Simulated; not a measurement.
Reaction (formal exchange of groups at the Al–Ge bond): `[GeH3][Al]1[CH2][SiH2]1` + `FCS` → `[SH][Al]1[CH2][SiH2]1` + `F[CH2][GeH3]`

Program: an electronic-structure code. Geometries: PBE0-D4/def2-TZVP. ΔE: electronic, gas phase. CCSD(T)/CBS adds triple-zeta CCSD(T) − MP2 to the extrapolated MP2 energy (def2 sets, frozen cores). DFT in def2-TZVPP. B3LYP here is the variant with VWN-RPA as its local correlation; programs differ in this. For Ge outer-core shells are correlated without core-valence functions, which leaves a few kJ/mol of doubt a bond. Scalar relativity is left out up to krypton. One conformer a species, not always the lowest.

Problem. Is it downhill or uphill in electronic energy at CCSD(T)/CBS, and by how much? (Estimate.)

Solution. Computed: Downhill: ΔE = -90.8 kJ/mol.

Problem. What do these levels give: PBE-D4, r2SCAN-D4, PBE0-D4, ωB97M-V, B2PLYP, B3LYP, HF/def2-TZVPP, MP2/def2-TZVPP, SCS-MP2/def2-TZVPP, CCSD(T)/def2-TZVPP, HF/def2-QZVPP, SCS-MP2/def2-QZVPP? (Best estimate.)

Solution. The program gave: PBE-D4 -78.4, r2SCAN-D4 -87.9, PBE0-D4 -82.3, ωB97M-V -91.4, B2PLYP -91.7, B3LYP -87.2, HF/def2-TZVPP -96.7, MP2/def2-TZVPP -98.3, SCS-MP2/def2-TZVPP -97.1, CCSD(T)/def2-TZVPP -92.4, HF/def2-QZVPP -96.3, SCS-MP2/def2-QZVPP -96.7 kJ/mol.

Largest T1 diagnostic among the species: 0.013.

From PBE to PBE0 (25 % exact exchange), in def2-TZVPP and without D4, ΔE moves by −4.0 kJ/mol.

Wall times of runs on species here (6 to 11 atoms): PBE-D4/def2-TZVPP single point (4 runs), 1.4 to 3.1 s each on 2 to 4 threads; B97M-V/def2-TZVPP single point (3 runs), 4.9 to 9 s each on 2 threads; MP2/def2-QZVPP single point (4 runs), 7 to 37 s each on 2 to 4 threads; PBE0-D4/def2-TZVP vibrational analysis (3 runs), 38 s to 2.2 min each on 2 threads. They ran on AMD EPYC 7B13 or Arm Neoverse V1. The hosts were shared, and the program was a development build.
